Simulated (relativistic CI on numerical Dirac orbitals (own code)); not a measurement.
# Slater and spin-orbit integrals, Hs⁹⁸⁺

Computed by Dirac-Coulomb-Breit CI, KLI orbitals optimised for each configuration, QED by a radiative potential, unscaled Slater integrals (own radial code, finite nucleus).

Slater integrals F^k, G^k are unscaled and averaged over j, outside the closed core 1s2; ζ comes from projecting the Hamiltonian with its Breit term on Σ l·s of the shell.

- 2s2.2p5.3s: ζ(2p) = 4.8311e+07, G^1(2p,3s) = 263600 cm⁻¹; <r>(2p) = 0.0414, <r^2>(2p) = 0.002157, <r>(3s) = 0.1058, <r^2>(3s) = 0.01297 (bohr units).
- 2s2.2p5.3p: ζ(2p) = 4.8321e+07, F^2(2p,3p) = 643590, G^0(2p,3p) = 293890, G^2(2p,3p) = 291690, ζ(3p) = 1.371e+07 cm⁻¹; <r>(2p) = 0.04141, <r^2>(2p) = 0.002158, <r>(3p) = 0.1094, <r^2>(3p) = 0.01407 (bohr units).
- 2s2.2p5.3d: ζ(2p) = 4.8363e+07, F^2(2p,3d) = 752730, G^1(2p,3d) = 682750, G^3(2p,3d) = 393040, ζ(3d) = 1.5916e+06 cm⁻¹; <r>(2p) = 0.0414, <r^2>(2p) = 0.002157, <r>(3d) = 0.1, <r^2>(3d) = 0.01154 (bohr units).

Averages of the first 10 configurations, taken without configuration mixing, which lowers the lowest level and can move excited configurations by several eV; other configurations of the list can lie among them:

```tsv
Configuration	Parity	States	Average energy above the lowest level (eV)
2s2.2p6	even	1	2.9
2s2.2p5.3s	odd	12	20189.5
2s2.2p5.3p	even	36	22162.6
2s2.2p5.3d	odd	60	23572.7
2s.2p6.3s	even	4	27078.3
2s2.2p5.4s	odd	12	28908.3
2s.2p6.3p	odd	12	29038.3
2s2.2p5.4p	even	36	29712.1
2s2.2p5.4d	odd	60	30286.9
2s2.2p4.3s2	even	15	40589.1
```

Run time: the calculation behind this needed 0.77 s of wall time on one thread (processor not recorded).
